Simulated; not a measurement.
The bohrium ion Bh+ is in [Rn] 5f14 6d6. Method: non-relativistic Kohn-Sham, PBE, spin-polarised, spherical densities, point nucleus; computed with a radial shooting solver on a logarithmic mesh with Libxc functionals. Open shells are filled with parallel spins first. One electron is removed from 6d, 6s, 6p, 5f in turn, with full relaxation. Which removal costs least, and what does each cost?

Answer. 6d 14.830 eV; 6p 46.942 eV; 5f 63.977 eV; 6s 68.766 eV. The 6d electron leaves first.

Cost: 5 timed runs behind this needed 0.58 to 0.6 s of wall time each (median 0.59 s), on one thread (processor not recorded).
